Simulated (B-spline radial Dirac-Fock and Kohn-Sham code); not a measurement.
# Dipole and non-dipole photoemission parameters of Th 5s

System: atomic thorium in the configuration [Rn] 6d2 7s2; threshold 290.0 eV (tabulated edge). The computed values come from a B-spline atomic structure program: Dirac-Hartree-Slater photoionisation with a Latter tail; cross sections with all multipoles, angular parameters from the dipole term and its interference with E2.

The run's input, task.json:

```json
{"items": [{
  "Z": 90,
  "q": 0,
  "cfg": [[1, 0, 2], [2, 0, 2], [2, 1, 6], [3, 0, 2], [3, 1, 6], [3, 2, 10], [4, 0, 2], [4, 1, 6], [4, 2, 10], [4, 3, 14], [5, 0, 2], [5, 1, 6], [5, 2, 10], [6, 0, 2], [6, 1, 6], [6, 2, 2], [7, 0, 2]],
  "A": 232,
  "rrms": 5.7848,
  "do": "xps",
  "hv": [54.4, 93.3, 100, 105.0, 138.0, 155.0, 159.0, 200, 211.0, 269.0, 300, 400, 548.0, 600, 816.0, 1600.0, 1950.0, 2000, 2860.0, 2984.4, 3300.0, 3450.0, 3620.0, 4130.0, 4790.0, 5414.7, 6250.0, 8630.0, 12100.0, 13700.0],
  "edges": {"K": 109651.0, "L1": 20472.0, "L2": 19693.0, "L3": 16300.0, "M1": 5182.0, "M2": 4830.0, "M3": 4046.0, "M4": 3491.0, "M5": 3332.0, "N1": 1330.0, "N2": 1168.0, "N3": 966.4, "N4": 712.1, "N5": 675.2, "N6": 342.4, "N7": 333.1, "O1": 290.0, "O2": 229.0, "O3": 182.0, "O4": 92.5, "O5": 85.4}
}]}
```

Run with: `python xray2_run.py task.json out`

For linearly polarised light dσ/dΩ = σ/(4π) [1 + β P₂(cos θ) + (δ + γ cos²θ) sin θ cos φ], with θ from the polarisation vector and φ the angle between the beam and the projection of the electron momentum on the plane normal to the polarisation.

```
hν (eV)  σ (kb)      β       γ
    300    51.1  0.522  -0.022
    400    43.6  1.033   0.224
    548    33.5  1.339   0.425
    600    30.6  1.399   0.469
    816    21.4  1.540   0.573
   1600    8.58  1.709   0.624
   1950    6.34  1.736   0.592
   2000       ?      ?       ?
   2860    3.51  1.782   0.483
 2984.4    3.28  1.787   0.467
   3300    2.78  1.796   0.425
   3450    2.59  1.800   0.405
   3620    2.39  1.804   0.382
   4130    1.92  1.815   0.316
   4790    1.49  1.825   0.236
 5414.7    1.21  1.833   0.168
   6250   0.940  1.842   0.087
   8630   0.525  1.858  -0.080
  12100   0.278  1.870  -0.186
  13700   0.219  1.874  -0.198
```

Task: Give the values at 2000 eV.

Result: σ = 6.10 kb, β = 1.739, γ = 0.586. For an s subshell δ is negligible.
